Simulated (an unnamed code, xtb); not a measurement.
## Two structures of BH8NSbSi+

Structure a: `N[BH][SbH2+][SiH3]`, a singlet. Structure b: a singlet given by its coordinates. Both are isolated ions in the gas phase, relaxed with B3LYP-D3(BJ)/def2-SVP; the shapes shown needn't be the lowest conformers.

a (Å):

```yaml
atoms:
  - { symbol: B, position_ang: [-1.0786, 0.8713, 0.1408] }
  - { symbol: N, position_ang: [-2.1538, 1.2822, 0.8796] }
  - { symbol: Sb, position_ang: [1.0256, 1.4695, 0.7683] }
  - { symbol: Si, position_ang: [2.7341, -0.4235, 1.3232] }
  - { symbol: H, position_ang: [-2.1317, 1.8638, 1.7120] }
  - { symbol: H, position_ang: [-3.1008, 1.0194, 0.6082] }
  - { symbol: H, position_ang: [-1.1278, 0.1905, -0.8412] }
  - { symbol: H, position_ang: [1.6999, 2.4087, -0.4631] }
  - { symbol: H, position_ang: [1.0037, 2.5588, 2.0629] }
  - { symbol: H, position_ang: [2.7506, -1.2507, 0.0947] }
  - { symbol: H, position_ang: [2.1432, -1.1012, 2.5004] }
  - { symbol: H, position_ang: [4.0013, 0.2907, 1.6000] }
```

b (Å):

```tsv
atom	x (Å)	y (Å)	z (Å)
B	-1.8147	0.1239	1.6523
N	-0.3242	0.6149	1.4497
Sb	-1.4779	-1.6508	-0.6617
Si	0.6128	-0.8207	0.6898
H	-1.8788	-0.8018	2.4177
H	-2.6510	0.9896	1.6513
H	-0.2843	1.4583	0.8646
H	0.0508	0.8970	2.3659
H	0.9820	-1.6745	1.8394
H	1.7630	-0.2728	-0.0652
H	-2.2842	-0.3867	0.4063
H	-1.1944	-0.3312	-1.7374
```

Close contacts (Å): B1–N2 1.58, N2–Si4 1.88, Sb3–Si4 2.62, B1–H5 1.20, B1–H6 1.20, B1–H11 1.43, N2–H7 1.03, N2–H8 1.03, Sb3–H11 1.84, Sb3–H12 1.73, Si4–H9 1.48, Si4–H10 1.48.

Q: Which of the two would you expect CCSD(T)/def2-SVP + ΔMP2/def2-TZVPP electronic energies to favour?

A: Not settled: CCSD(T)/def2-SVP + ΔMP2/def2-TZVPP gives E(b) − E(a) = −0.087 eV, but this leans on the basis-set step: CCSD(T) alone gives +0.061 eV.

Level by level:

```tsv
level	geometry	E(b) − E(a) (eV)	departure from the last row (eV)	job, with rough time for the two
B3LYP-D3(BJ)/def2-SVP	B3LYP-D3(BJ)/def2-SVP	−0.100	−0.013	optimisation, 3.4 min
HF/def2-SVP	B3LYP-D3(BJ)/def2-SVP	+0.376	+0.463	part of the CCSD(T) run
MP2/def2-SVP	B3LYP-D3(BJ)/def2-SVP	+0.061	+0.148	part of the CCSD(T) run
CCSD(T)/def2-SVP	B3LYP-D3(BJ)/def2-SVP	+0.061	+0.149	single point
CCSD(T)/def2-SVP + ΔMP2/def2-TZVPP	B3LYP-D3(BJ)/def2-SVP	−0.087		single point, 53 s
```

HF/def2-SVP, MP2/def2-SVP, CCSD(T)/def2-SVP put the two in the other order. The largest departure from CCSD(T)/def2-SVP + ΔMP2/def2-TZVPP is that of HF/def2-SVP, 0.463 eV. Levels run at GFN2-xTB geometries aren't shown. The last row adds to CCSD(T) the change of the MP2 difference between the two basis sets, here −0.149 eV, a large step that makes the value less sure.

With harmonic frequencies from B3LYP-D3(BJ)/def2-SVP (ideal gas, rigid rotor, one conformer each, 298.15 K, 1 atm): on the last row, ΔE + ΔZPE = +0.003 eV. A mode under 50 cm⁻¹ makes harmonic enthalpies and free energies unreliable, so none is given.

The correlated steps freeze 11 core orbitals; the filled d shell of Sb is correlated, in a basis made for valence electrons. Atoms past krypton carry core potentials in the def2 sets and no spin–orbit term is included. Run with the unnamed code; the last row on 2 threads of Intel(R) Xeon(R) Platinum 8375C CPU @ 2.90GHz (Ice Lake) on a shared host.

Timing: 14 timed runs behind this (inputs of 12 atoms), on 2 threads of Intel Xeon Platinum 8375C (Ice Lake). The machines were shared with other jobs. The unnamed code was a development build.
